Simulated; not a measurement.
`O[BH][SnH2][OH]` + CH₃OH → `COBO` + `[OH][SnH3]`  (cleavage of the B–Sn bond)

Calculated with an electronic-structure code (gas phase, PBE0-D4/def2-TZVP geometries, no zero-point term in ΔE). CCSD(T)/CBS adds triple-zeta CCSD(T) − MP2 to the extrapolated MP2 energy (def2 sets, frozen cores). This one scheme is used for every species. DFT in def2-TZVPP. def2 core potentials past Kr. For Sn outer-core shells are correlated without core-valence functions, which leaves a few kJ/mol of doubt a bond. Each species was taken in one conformer, which may not be the lowest.

```
             level  ΔE (kJ/mol)  difference from CCSD(T)/CBS
         revPBE-D4       -143.5                          5.1
         r2SCAN-D4       -157.7                         -9.1
            B97M-V       -169.5                        -20.9
           PBE0-D4       -149.9                         -1.3
        r2SCAN0-D4       -159.2                        -10.6
      CAM-B3LYP-D4       -163.7                        -15.1
           ωB97X-V       -155.2                         -6.6
            B2PLYP       -158.5                         -9.9
            r2SCAN       -157.9                         -9.3
         CAM-B3LYP       -165.0                        -16.4
           LC-ωPBE       -155.3                         -6.7
RPA@PBE/def2-TZVPP       -149.2                         -0.6
     CCSD/def2-SVP       -173.5                        -24.9
CCSD(T)/def2-TZVPP       -154.1                         -5.5
     MP2/CBS(def2)       -149.2                         -0.6
    CCSD/CBS(def2)       -150.1                         -1.5
       CCSD(T)/CBS       -148.6                            0
```

Largest T1 diagnostic among the species: 0.015.

At CCSD(T), def2-SVP lies −24.7 kJ/mol from the extrapolated value and def2-TZVPP −5.5 kJ/mol. In def2-TZVPP, CCSD(T) changes the Hartree–Fock value by +18.6 kJ/mol (the triples alone add +1.5 kJ/mol) and MP2 changes it by +18.0 kJ/mol. From PBE to PBE0 (25 % exact exchange), in def2-TZVPP and without D4, ΔE moves by −4.5 kJ/mol.

CCSD(T)/CBS has its own doubt, a few kJ/mol and more with outer-core shells, so smaller differences from it don't rank the levels.

Wall times of runs on species here (6 to 9 atoms): revPBE-D4/def2-TZVPP single point (4 runs), 0.65 to 1.8 s each; PBE0-D4/def2-TZVPP single point (4 runs), 0.8 to 1.9 s each; CAM-B3LYP-D4/def2-TZVPP single point (4 runs), 0.9 to 2.2 s each; r2SCAN-D4/def2-TZVPP single point (4 runs), 1.5 to 3.3 s each; B97M-V/def2-TZVPP single point (4 runs), 2.5 to 5.5 s each; PBE0-D4/def2-TZVP vibrational analysis (4 runs), 21 to 93 s each. They ran on 2 to 4 threads of Arm Neoverse V1 or Intel Xeon Platinum 8375C (where recorded). Some hosts were shared, so the times are rough. The program was a development build.
